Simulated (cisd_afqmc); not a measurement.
Input (AFQMC/CISD/cc-pV(D+d)Z; cisd_afqmc is a phaseless AFQMC code with CISD trial states that reads the integrals written by the unnamed code): A basis named .json is the Basis Set Exchange file of that set.

Unnamed-code input:
```python
import cisd_afqmc

open("ham.yaml", "w").write("""\
crystal:
  periodic: [false, false, false]
  atoms:
    - {symbol: N, position_ang: [0.93943765, 0.25486125, 0.34480584]}
    - {symbol: Si, position_ang: [-0.63966998, -0.06933654, -0.24677500]}
    - {symbol: H, position_ang: [1.31154623, 1.19935877, 0.38428429]}
    - {symbol: H, position_ang: [1.60772343, -0.42783464, 0.68954153]}
    - {symbol: H, position_ang: [-0.53995340, -1.58484134, -0.03261665]}
basis:
  gaussian:
    orbitals: cc-pV_D+d_Z.json
magnetization: {spin_polarized: false}
correlation: {method: ccsd, electrons: outside_noble_gas, hamiltonian_folder: ham}
""")
rep = cisd_afqmc.dft("ham.yaml")
e_ccsd = rep["correlation"]["coupled_cluster"]["energy"]["hartree"]
out = cisd_afqmc.run("ham", e_ccsd, trial="CISD", walkers=2000, populations=1, threads=12, dt=0.005, steps=40, early=24, settle=10, least=100,
    cut=5e-5, rank_cut=2e-4, target=0.0004, seconds=1000, seed=4, memory=62639, gpu=True)
```

Output:

```
orbitals 46, occupied [6], factors 270 of 523, rank of the doubles 115 of 240
E(HF) = -345.115555
E(CCSD) on the cut factors = -345.407584, shift to the whole factors -0.000012
Energy of the trial state on the determinant = -345.407587
  tau behind 7.2 of longer steps, mean of the populations' last blocks
   2.0  -345.41735
   4.0  -345.41646
   6.0  -345.41743
   8.0  -345.41681
  10.0  -345.41698
  12.0  -345.41681
  14.0  -345.41576
  16.0  -345.41660
  18.0  -345.41885
  20.0  -345.41700
  22.0  -345.41591
blocks 100 (0 outliers left out), error by blocks joined: 1: 0.00012, 2: 0.00016, 4: 0.00020, 8: 0.00023
E(AFQMC/CISD) = -345.41686 +/- 0.00023
```

A triplet may lie lower; no result for it is given here.
